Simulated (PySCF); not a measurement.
## GeBH5SO2

The system: GeBH5SO2, a small molecule; neutral, singlet. The structure, one conformer, was relaxed in the gas phase by PBE0-D3(BJ)/def2-SVP. No frequency run checks that it is a minimum.

SMILES: OB(O)[S][GeH3]

Coordinates in Å:
```
O1      0.770   -0.004    1.255
B2      1.150    0.397    0.014
O3      2.420    0.843   -0.185
S4     -0.059    0.328   -1.359
Ge5    -1.815   -0.503   -0.248
H6      1.486    0.080    1.895
H7      2.603    1.101   -1.093
H8     -2.914   -0.622   -1.318
H9     -2.251    0.468    0.858
H10    -1.477   -1.886    0.325
```

Shieldings: GIAO PBE0/pcSseg-1. Shifts are against computed references at the same level: H TMS (σ 31.27 ppm). Core levels by delta-SCF with SCAN, pcX-2 on the ionised atom and pcseg-1 elsewhere, spin-free X2C; from the vacuum level, for chosen atoms.

(1) Give the shieldings and core levels atom by atom.

## Answers

(1) 
```
    atoms   bonded to  σ (ppm)  δ (ppm)  core level (eV)
       O1   1 B + 1 H    216.5        -        1s 539.30
       B2   2 O + 1 S     70.9        -        1s 197.74
       O3   1 B + 1 H    202.4        -        1s 539.30
       S4  1 B + 1 Ge    750.0        -                -
      Ge5   1 S + 3 H   1494.3        -                -
       H6         1 O    27.41     3.86                -
       H7         1 O    27.36     3.91                -
H8 H9 H10        1 Ge    26.59     4.68                -
```

Values are those of this one static structure, with the three H of a rotating XH3 group averaged; atoms that internal rotation interchanges would show their mean in an NMR spectrum.

Shieldings and excitations lack spin-orbit coupling, which matters at and next to atoms heavier than Zn.

Timing: of two timed runs behind this (inputs of 10 atoms), the shorter took 29 s of wall time and the longer 45 s, on one thread of Arm Neoverse N1. Among them: PBE0/pcSseg-1 NMR shielding, 29 s. The hosts were shared, so the times are rough.
